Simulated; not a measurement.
The numbers below are computed, except where a source is named.
Task: The mean radii <r> (bohr) of the occupied orbitals of an atom or ion are listed with their occupations. Level of theory: scalar-relativistic Kohn-Sham, r2SCAN, spin-polarised, spherical densities, finite nucleus; meta-GGA in the generalised Kohn-Sham scheme; Fermi nuclear charge, rms radius of each element as measured or else 0.836 A^(1/3) + 0.57 fm (a radial shooting solver on a logarithmic mesh with Libxc functionals).

| orbital | occ. | <r> |
|---|---|---|
| 1s up | 1 | 0.01365 |
| 1s down | 1 | 0.01365 |
| 2s up | 1 | 0.05700 |
| 2s down | 1 | 0.05695 |
| 2p up | 3 | 0.05300 |
| 2p down | 3 | 0.05294 |
| 3s up | 1 | 0.1412 |
| 3s down | 1 | 0.1414 |
| 3p up | 3 | 0.1431 |
| 3p down | 3 | 0.1434 |
| 3d up | 3 | 0.1282 |

Name the element and its charge. Open shells, if any, are filled with parallel spins first.

Result: Z = 92, uranium, charge +71: U71+ in [Ar] 3d3. The 1s radius gives Z: for a bare nucleus <r> = (2 gamma + 1)/(2Z) with gamma = sqrt(1 - (Z/c)^2), 0.01349 bohr for Z = 92, and screening makes it slightly larger (0.01365 here). The occupations add up to 21, and the charge is Z minus that.

Time and hardware: the run behind this took 0.11 s of wall time on one thread (processor not recorded).
